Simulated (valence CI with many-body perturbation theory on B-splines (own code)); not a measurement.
# Cn30+: magnetic and hyperfine properties of the levels

Computed by valence CI with perturbative core correlation (CI+MBPT): four valence electrons over a frozen Dirac-Fock core [Xe] 4f14 5d10, radial functions for each j: 7 s, 7 p, 7 d, 7 f, 4 g, 2 h, with the one-electron correlation potential Σ1 (screened to all orders), the two-electron term Σ2, the three-electron term Σ3, Breit, model QED; selected single and double excitations, second order for the rest, scaled by the run's own slope (own B-spline code, finite nucleus).

No measured spectrum was set against this ion. As an estimate, large intervals hold to a few tenths of a per cent, small ones and those within an open d or f shell to about a per cent. The start configuration was taken from a lighter ion of the sequence.

A/g_I is the dipole constant over the nuclear g factor μ/I (μ in nuclear magnetons, uniformly magnetised nucleus), B/Q the quadrupole constant per barn. Both hold the static response of the core; the bare values leave it out. Large factors of s and p1/2 electrons are usually good to 5 to 10 %; those of open d and f shells near neutrality can be off by tens of per cent, and small factors of p3/2, d and f electrons come from cancelling terms and can be off by a factor of two or in sign, in half-filled shells by more. B is blank for J = 1/2, where it vanishes, and for nearly pure S terms. Energies count from the lowest level. Levels with J = 0 are left out.

Levels are named by their leading jj configuration (3d3/2^4 stands for four electrons in 3d with j = 3/2), which in mixed levels can hold well under half, so a name can repeat and another be missing. Letters in brackets count levels of one name in rising energy.

| Level | E (cm⁻¹) | g | A/g_I (MHz) | A/g_I bare | B/Q (MHz/b) | B/Q bare |
| --- | --- | --- | --- | --- | --- | --- |
| (5f5/2^4) J=4 | 0.0 | 0.761 | 7140 | 5940 | -5440 | -4100 |
| (5f5/2^4) J=2 | 20491 | 0.856 | 5980 | 6020 | 4840 | 3740 |
| (5f5/2^3 5f7/2) J=5 [a] | 54175 | 0.940 | 4530 | 4640 | -3830 | -2950 |
| (5f5/2^3 6s) J=4 | 61169 | 0.676 | -194000 | -185000 | 1040 | 863 |
| (5f5/2^3 5f7/2) J=4 [a] | 67043 | 0.961 | 4230 | 4920 | -5510 | -4030 |
| (5f5/2^3 5f7/2) J=1 [a] | 70349 | 0.244 | 15000 | 11100 | 1150 | 819 |
| (5f5/2^3 5f7/2) J=6 [a] | 73278 | 0.977 | 4010 | 4590 | -289 | -379 |
| (5f5/2^3 6s) J=5 | 73766 | 0.948 | 188000 | 180000 | 729 | 612 |
| (5f5/2^3 5f7/2) J=3 [a] | 77241 | 0.974 | 4110 | 4880 | -4670 | -3420 |
| (5f5/2^3 5f7/2) J=7 | 77939 | 0.992 | 3760 | 4550 | 3900 | 2580 |
| (5f5/2^3 5f7/2) J=2 [a] | 78081 | 0.768 | 7160 | 6320 | -2630 | -1820 |
| (5f5/2^3 5f7/2) J=3 [b] | 80291 | 1.055 | 2970 | 3910 | 5550 | 4140 |
| (5f5/2^3 5f7/2) J=8 | 81023 | 1.003 | 3620 | 4530 | 8280 | 5600 |
| (5f5/2^3 5f7/2) J=2 [b] | 86229 | 1.341 | -1300 | 2060 | -1930 | -1760 |
| (5f5/2^3 6s) J=1 | 91018 | 0.403 | -491000 | -468000 | -163 | -139 |
| (5f5/2^3 5f7/2) J=5 [b] | 94522 | 1.064 | 2680 | 3930 | 1040 | 253 |
| (5f5/2^3 6s) J=2 [a] | 96265 | 1.157 | 464000 | 443000 | 931 | 674 |
| (5f5/2^3 5f7/2) J=4 [b] | 105320 | 1.131 | 1730 | 3420 | 8590 | 6060 |
| (5f5/2^3 6s) J=2 [b] | 107440 | 0.559 | -306000 | -292000 | -1020 | -783 |
| (5f5/2^3 5f7/2) J=1 [b] | 113660 | 1.496 | -3580 | -422 | 2210 | 1560 |
| (5f5/2^3 6s) J=3 | 115090 | 1.046 | 311000 | 297000 | 827 | 652 |
| (5f5/2^3 5f7/2) J=4 [c] | 121100 | 1.111 | 2000 | 3570 | 844 | 358 |
| (5f5/2^2 5f7/2^2) J=6 [a] | 121370 | 1.007 | 3560 | 4030 | -955 | -744 |
| (5f5/2^3 5f7/2) J=6 [b] | 126600 | 1.062 | 2760 | 4090 | 7230 | 4870 |
| (5f5/2^2 5f7/2 6s) J=6 [a] | 128260 | 1.070 | 140000 | 134000 | 2910 | 1980 |
| (5f5/2^2 5f7/2 6s) J=5 [a] | 130500 | 0.943 | -88300 | -83200 | 1710 | 1110 |
| (5f5/2^3 5f7/2) J=5 [c] | 131070 | 1.150 | 1480 | 3590 | 11600 | 8270 |
| (5f5/2^2 5f7/2^2) J=7 [a] | 131680 | 1.050 | 2920 | 3900 | 928 | 459 |
| (5f5/2^3 5f7/2) J=2 [c] | 131850 | 1.304 | -800 | 1650 | 5240 | 3790 |
| (5f5/2^3 5f7/2) J=3 [c] | 132470 | 1.175 | 1040 | 2920 | 897 | 420 |
| (5f5/2^2 5f7/2^2) J=8 [a] | 137290 | 1.068 | 2660 | 3890 | 4310 | 2710 |
| (5f5/2^2 5f7/2^2) J=4 [a] | 138020 | 1.000 | 3660 | 4520 | -5310 | -3720 |
| (5f5/2^2 5f7/2^2) J=5 [a] | 140990 | 1.068 | 2690 | 3560 | -999 | -962 |
| (5f5/2^2 5f7/2^2) J=2 [a] | 141430 | 0.970 | 4160 | 4570 | 1640 | 1020 |
| (5f5/2^2 5f7/2 6s) J=4 [a] | 142790 | 0.961 | -105000 | -98900 | -3090 | -2460 |
| (5f5/2^2 5f7/2^2) J=3 [a] | 142940 | 0.957 | 4340 | 4660 | -4180 | -3040 |
| (5f5/2^2 5f7/2 6s) J=2 [a] | 146590 | 1.329 | 202000 | 194000 | -3880 | -3140 |
| (5f5/2^2 5f7/2^2) J=1 [a] | 147060 | 1.018 | 3280 | 4340 | -687 | -573 |
| (5f5/2^2 5f7/2 6s) J=3 [a] | 147490 | 1.099 | 97700 | 94100 | -5530 | -4290 |

Cost: the run behind this took 4.1 min of wall time on one thread of Intel Xeon at 2.3 GHz. The host was shared with other jobs, which can slow a run.
